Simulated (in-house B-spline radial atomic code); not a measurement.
Ionisation energies along the 41-electron series, configuration 1s2 2s2 2p6 3s2 3p6 3d10 4s2 4p6 4d3/2(4) 4d5/2(1), as differences of self-consistent energies. Dirac energy differences include first-order Breit, QED and recoil terms. NIST's values go from ground level to ground level; the uncertainty of those that are theory runs from under 0.1 % in few-electron ions to several per cent in heavy many-electron ones. Computed with a B-spline radial code for spherical atoms: Dirac-Hartree-Fock, jj configuration that fills j = l - 1/2 first, finite nuclei.

A number in brackets counts the electrons of a j subshell.

```json
{"ion": "Tl40+", "configuration after": "[Kr] 4d3/2(4)", "ionisation energy (eV)": "1920.3", "IE/(q+1)² (eV)": "1.1423", "-ε less Coulomb ΔSCF (eV)": "1.1659", "Breit and QED recoil part (eV)": "-0.78442", "tabulated value (eV)": "1920", "tabulated kind": "tabulated theory", "computed minus tabulated (eV)": "0"}
{"ion": "Pb41+", "configuration after": "[Kr] 4d3/2(4)", "ionisation energy (eV)": "?", "IE/(q+1)² (eV)": "?", "-ε less Coulomb ΔSCF (eV)": "?", "Breit and QED recoil part (eV)": "?", "tabulated value (eV)": "?", "tabulated kind": "tabulated theory", "computed minus tabulated (eV)": "?"}
{"ion": "Bi42+", "configuration after": "[Kr] 4d3/2(4)", "ionisation energy (eV)": "2089.6", "IE/(q+1)² (eV)": "1.1302", "-ε less Coulomb ΔSCF (eV)": "1.1704", "Breit and QED recoil part (eV)": "-0.90321", "tabulated value (eV)": "2090", "tabulated kind": "tabulated theory", "computed minus tabulated (eV)": "0"}
{"ion": "Po43+", "configuration after": "[Kr] 4d3/2(4)", "ionisation energy (eV)": "2176.9", "IE/(q+1)² (eV)": "1.1245", "-ε less Coulomb ΔSCF (eV)": "1.1725", "Breit and QED recoil part (eV)": "-0.96654", "tabulated value (eV)": "2177", "tabulated kind": "tabulated theory", "computed minus tabulated (eV)": "0"}
{"ion": "At44+", "configuration after": "[Kr] 4d3/2(4)", "ionisation energy (eV)": "?", "IE/(q+1)² (eV)": "?", "-ε less Coulomb ΔSCF (eV)": "?", "Breit and QED recoil part (eV)": "?", "tabulated value (eV)": "?", "tabulated kind": "tabulated theory", "computed minus tabulated (eV)": "?"}
{"ion": "Rn45+", "configuration after": "[Kr] 4d3/2(4)", "ionisation energy (eV)": "?", "IE/(q+1)² (eV)": "?", "-ε less Coulomb ΔSCF (eV)": "?", "Breit and QED recoil part (eV)": "?", "tabulated value (eV)": "?", "tabulated kind": "tabulated theory", "computed minus tabulated (eV)": "?"}
{"ion": "Fr46+", "configuration after": "[Kr] 4d3/2(4)", "ionisation energy (eV)": "2449.2", "IE/(q+1)² (eV)": "1.1087", "-ε less Coulomb ΔSCF (eV)": "1.1784", "Breit and QED recoil part (eV)": "-1.1728", "tabulated value (eV)": "2450", "tabulated kind": "tabulated theory", "computed minus tabulated (eV)": "-1"}
{"ion": "Ra47+", "configuration after": "[Kr] 4d3/2(4)", "ionisation energy (eV)": "2543.4", "IE/(q+1)² (eV)": "1.1039", "-ε less Coulomb ΔSCF (eV)": "1.1803", "Breit and QED recoil part (eV)": "-1.2471", "tabulated value (eV)": "2544", "tabulated kind": "tabulated theory", "computed minus tabulated (eV)": "-1"}
{"ion": "Ac48+", "configuration after": "[Kr] 4d3/2(4)", "ionisation energy (eV)": "2639.3", "IE/(q+1)² (eV)": "1.0993", "-ε less Coulomb ΔSCF (eV)": "1.182", "Breit and QED recoil part (eV)": "-1.3244", "tabulated value (eV)": "2639", "tabulated kind": "tabulated theory", "computed minus tabulated (eV)": "0"}
{"ion": "Th49+", "configuration after": "[Kr] 4d3/2(4)", "ionisation energy (eV)": "2737.0", "IE/(q+1)² (eV)": "1.0948", "-ε less Coulomb ΔSCF (eV)": "1.1837", "Breit and QED recoil part (eV)": "-1.4046", "tabulated value (eV)": "2737", "tabulated kind": "tabulated theory", "computed minus tabulated (eV)": "0"}
{"ion": "Pa50+", "configuration after": "[Kr] 4d3/2(4)", "ionisation energy (eV)": "2836.4", "IE/(q+1)² (eV)": "1.0905", "-ε less Coulomb ΔSCF (eV)": "1.1853", "Breit and QED recoil part (eV)": "-1.4878", "tabulated value (eV)": "2837", "tabulated kind": "tabulated theory", "computed minus tabulated (eV)": "-1"}
{"ion": "U51+", "configuration after": "[Kr] 4d3/2(4)", "ionisation energy (eV)": "2937.6", "IE/(q+1)² (eV)": "1.0864", "-ε less Coulomb ΔSCF (eV)": "1.1868", "Breit and QED recoil part (eV)": "-1.5741", "tabulated value (eV)": "2938", "tabulated kind": "tabulated theory", "computed minus tabulated (eV)": "0"}
{"ion": "Np52+", "configuration after": "[Kr] 4d3/2(4)", "ionisation energy (eV)": "3040.5", "IE/(q+1)² (eV)": "1.0824", "-ε less Coulomb ΔSCF (eV)": "1.1883", "Breit and QED recoil part (eV)": "-1.6634", "tabulated value (eV)": "3041", "tabulated kind": "tabulated theory", "computed minus tabulated (eV)": "-1"}
{"ion": "Pu53+", "configuration after": "[Kr] 4d3/2(4)", "ionisation energy (eV)": "3145.1", "IE/(q+1)² (eV)": "1.0786", "-ε less Coulomb ΔSCF (eV)": "1.1897", "Breit and QED recoil part (eV)": "-1.756", "tabulated value (eV)": "3146", "tabulated kind": "tabulated theory", "computed minus tabulated (eV)": "-1"}
```

Fill in the row of Pb41+.

ionisation energy (eV): 2004.1; IE/(q+1)² (eV): 1.1361; -ε less Coulomb ΔSCF (eV): 1.1682; Breit and QED recoil part (eV): -0.84252; tabulated value (eV): 2004; computed minus tabulated (eV): 0.

Fill in the row of At44+.

ionisation energy (eV): 2266.0; IE/(q+1)² (eV): 1.119; -ε less Coulomb ΔSCF (eV): 1.1746; Breit and QED recoil part (eV): -1.0325; tabulated value (eV): 2266; computed minus tabulated (eV): 0.

Fill in the row of Rn45+.

ionisation energy (eV): 2356.7; IE/(q+1)² (eV): 1.1138; -ε less Coulomb ΔSCF (eV): 1.1765; Breit and QED recoil part (eV): -1.1012; tabulated value (eV): 2357; computed minus tabulated (eV): 0.

Time and hardware: 28 timed runs behind this took 0.32 to 0.6 s of wall time each (median 0.51 s), on one thread (processor not recorded).
